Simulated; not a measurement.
The gradient vanishes at this geometry of CH5 (point group D3h).

```xyz
6

C      0.0000     0.0000     0.0000
H      0.0000     0.0000     1.0756
H      1.3953     0.0000     0.0000
H      0.0000     0.9315    -0.5377
H     -1.3953     0.0000     0.0000
H      0.0000    -0.9315    -0.5377
```
Charge 0, spin multiplicity 2.

Question: Is this stationary point a minimum or a saddle point for Hartree-Fock/def2-TZVP, unrestricted? Give the evidence from the Hessian.

Answer: First-order saddle, 2280i cm⁻¹. Modes (cm⁻¹): 2280i, 843, 843, 1354, 1380, 1409, 1409, 1467, 1467, 3175, 3353, 3353. The lowest imaginary mode moves mainly H3, H5. Stepping along it and relaxing lowers the energy by 52.4 kcal/mol: it ends as separated CH4 + H (closest contact H3···H4 5.1 Å), SMILES C.[H], and the point group is then C3v (no bound minimum reached, the pieces drift apart). At the final point <S²> = 0.75. At the end point: Which piece holds the spin is not read from the run. At the end point: Distances between the pieces and their soft modes are only loosely converged.
